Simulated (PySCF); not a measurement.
SMILES C=C(C)CCCC, C7H14

Molfile (atoms numbered from 1):
```
C7H14
     RDKit          3D

 21 20  0  0  0  0  0  0  0  0999 V2000
   -2.2141    1.7773   -0.4794 C   0  0  0  0  0  0  0  0  0  0  0  0
   -1.7765    0.6029   -0.0552 C   0  0  0  0  0  0  0  0  0  0  0  0
   -2.3691   -0.0883    1.1352 C   0  0  0  0  0  0  0  0  0  0  0  0
   -0.6426   -0.1127   -0.7361 C   0  0  0  0  0  0  0  0  0  0  0  0
    0.6476   -0.0629    0.0902 C   0  0  0  0  0  0  0  0  0  0  0  0
    1.8139   -0.7282   -0.6360 C   0  0  0  0  0  0  0  0  0  0  0  0
    3.0917   -0.6934    0.1937 C   0  0  0  0  0  0  0  0  0  0  0  0
   -1.7831    2.2694   -1.3350 H   0  0  0  0  0  0  0  0  0  0  0  0
   -3.0212    2.2969    0.0092 H   0  0  0  0  0  0  0  0  0  0  0  0
   -2.6795   -1.0981    0.8697 H   0  0  0  0  0  0  0  0  0  0  0  0
   -1.6339   -0.1667    1.9350 H   0  0  0  0  0  0  0  0  0  0  0  0
   -3.2305    0.4555    1.5134 H   0  0  0  0  0  0  0  0  0  0  0  0
   -0.4550    0.3460   -1.7091 H   0  0  0  0  0  0  0  0  0  0  0  0
   -0.9174   -1.1578   -0.9027 H   0  0  0  0  0  0  0  0  0  0  0  0
    0.4914   -0.5661    1.0464 H   0  0  0  0  0  0  0  0  0  0  0  0
    0.8956    0.9807    0.2985 H   0  0  0  0  0  0  0  0  0  0  0  0
    1.9854   -0.2188   -1.5871 H   0  0  0  0  0  0  0  0  0  0  0  0
    1.5536   -1.7660   -0.8581 H   0  0  0  0  0  0  0  0  0  0  0  0
    3.3775    0.3336    0.4112 H   0  0  0  0  0  0  0  0  0  0  0  0
    3.9088   -1.1713   -0.3418 H   0  0  0  0  0  0  0  0  0  0  0  0
    2.9486   -1.2153    1.1376 H   0  0  0  0  0  0  0  0  0  0  0  0
  1  2  2  0
  2  3  1  0
  2  4  1  0
  4  5  1  0
  5  6  1  0
  6  7  1  0
  1  8  1  0
  1  9  1  0
  3 10  1  0
  3 11  1  0
  3 12  1  0
  4 13  1  0
  4 14  1  0
  5 15  1  0
  5 16  1  0
  6 17  1  0
  6 18  1  0
  7 19  1  0
  7 20  1  0
  7 21  1  0
M  END
```

Level of theory: PySCF, GIAO HF/pcSseg-1 magnetisability, rotational g tensor and spin-rotation constants, non-relativistic, gas phase. Geometry: GFN2-xTB.

**Question.** Give the nuclear spin-rotation constants along the inertial axes (H = +C I·J) beside the isotropic shieldings.

**Answer.** Rotational constants 5.9192, 1.0839, 1.0100 GHz. A star marks the isotopologue with that one atom substituted, in its own axes.
```csv
atom,isotope,Caa (kHz),Cbb (kHz),Ccc (kHz),mean (kHz),σ (ppm)
H8,1H,-0.524,0.072,-0.115,-0.189,27.2
H9,1H,0.247,-0.105,-0.081,0.020,27.2
H10,1H,-0.676,-0.090,0.001,-0.255,30.6
H11,1H,-0.351,-0.068,-0.067,-0.162,30.1
H12,1H,0.072,-0.113,-0.098,-0.046,30.2
H13,1H,-0.627,0.033,-0.111,-0.235,30.1
H14,1H,-0.634,-0.096,0.003,-0.242,30.5
H15,1H,-0.634,0.029,-0.116,-0.241,30.7
H16,1H,-0.639,-0.103,0.000,-0.247,31.2
H17,1H,-0.641,0.024,-0.113,-0.243,30.9
H18,1H,-0.644,-0.097,-0.001,-0.248,31.0
H19,1H,-0.653,-0.098,-0.003,-0.251,31.1
H20,1H,-0.054,-0.111,-0.087,-0.084,30.8
H21,1H,-0.654,0.020,-0.113,-0.249,31.2
C1,13C*,1.921,0.356,0.182,0.820,78.1
C2,13C*,2.336,0.491,0.180,1.002,37.3
C3,13C*,0.854,0.135,0.145,0.378,170.5
C4,13C*,0.901,0.187,0.172,0.420,153.3
C5,13C*,0.851,0.193,0.151,0.398,158.9
C6,13C*,0.819,0.158,0.147,0.375,167.4
C7,13C*,0.720,0.146,0.132,0.333,176.1
```
For the geometry as given, no vibrational averaging.

**Question.** How do the rotational constants and the g tensor change when H8, H9, H10, H11, H12, H13, H14, H15, H16, H17, H18, H19, H20, H21 are replaced by deuterium?

**Answer.** Constants 4.2444, 0.8991, 0.8351 GHz; g -0.0065, -0.0035, -0.0003, against -0.0089, -0.0042, -0.0004 before.

Cost: the PySCF run behind this (21 atoms in its input) took 14 s (wall time) on one thread of Arm Neoverse V2, with a peak memory of 0.84 GiB. The host was shared with other jobs, which can slow a run.
